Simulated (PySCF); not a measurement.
Isomers of C7H6O3, mass 138.032 u with the commonest isotopes. The calculation used PBE0-D3(BJ)/def2-SVP geometry optimisation, gas phase in PySCF. One conformer each, none proved a minimum here; rigid rotors.

Problem. Order these by dipole moment, smallest first.
A. `[O:1]=[CH:2][O:3][c:4]1[cH:5][cH:6][c:7]([OH:8])[cH:9][cH:10]1` with O1–C2–O3–C4 0°, C2–O3–C4–C5 -2°, C6–C7–O8–H 1°
B. `[CH3:1][O:2][C:3]1=[CH:4][C:5](=[O:6])[CH:7]=[CH:8][C:9]1=[O:10]` with C1–O2–C3–C4 179° (methoxybenzoquinone)
C. `[O:1]=[C:2]([OH:3])[c:4]1[cH:5][cH:6][cH:7][c:8]([OH:9])[cH:10]1` with O1–C2–O3–H 0°, O1–C2–C4–C5 -179°, C7–C8–O9–H 180° (3-hydroxybenzoic acid)

Solution. C (0.56 D), A (1.03 D), B (2.47 D).

Problem. Order these by radius of gyration √(Σ m r²/M), smallest first.
A. `[CH3:1][O:2][C:3]1=[CH:4][C:5](=[O:6])[CH:7]=[CH:8][C:9]1=[O:10]` with C1–O2–C3–C4 179° (methoxybenzoquinone)
B. `[O:1]=[CH:2][O:3][c:4]1[cH:5][cH:6][c:7]([OH:8])[cH:9][cH:10]1` with O1–C2–O3–C4 0°, C2–O3–C4–C5 -2°, C6–C7–O8–H 1°
C. `[O:1]=[C:2]([OH:3])[c:4]1[cH:5][cH:6][cH:7][c:8]([OH:9])[cH:10]1` with O1–C2–O3–H 0°, O1–C2–C4–C5 -179°, C7–C8–O9–H 180° (3-hydroxybenzoic acid)

Solution. A (2.211 Å), C (2.284 Å), B (2.377 Å).

Problem. Order these by rotational constant B, largest first.
A. `[O:1]=[CH:2][O:3][c:4]1[cH:5][cH:6][c:7]([OH:8])[cH:9][cH:10]1` with O1–C2–O3–C4 0°, C2–O3–C4–C5 -2°, C6–C7–O8–H 1°
B. `[O:1]=[C:2]([OH:3])[c:4]1[cH:5][cH:6][cH:7][c:8]([OH:9])[cH:10]1` with O1–C2–O3–H 0°, O1–C2–C4–C5 -179°, C7–C8–O9–H 180° (3-hydroxybenzoic acid)
C. `[CH3:1][O:2][C:3]1=[CH:4][C:5](=[O:6])[CH:7]=[CH:8][C:9]1=[O:10]` with C1–O2–C3–C4 179° (methoxybenzoquinone)

Solution. C (1039 MHz), B (947.9 MHz), A (773.0 MHz).

```
            SMILES  point group  Ia (u·Å²)  Ib (u·Å²)  Ic (u·Å²)      κ  μa (D)  μb (D)  μc (D)
 O=C(O)c1cccc(O)c1           Cs     186.79     533.18     719.94  -0.75    0.02    0.56    0.03
   O=COc1ccc(O)cc1            –     125.96     653.80     779.70  -0.93    1.03    0.07    0.01
COC1=CC(=O)C=CC1=O           Cs     190.06     486.28     673.13  -0.70    2.22    1.09    0.01
```

Run times: 3 timed runs behind this (PBE0-D3(BJ)/def2-SVP geometry optimisation; inputs of 16 atoms) took 2.5 to 3.4 min of wall time each, on one thread of Arm Neoverse V1 (where recorded). Some hosts were shared, so the times are rough.
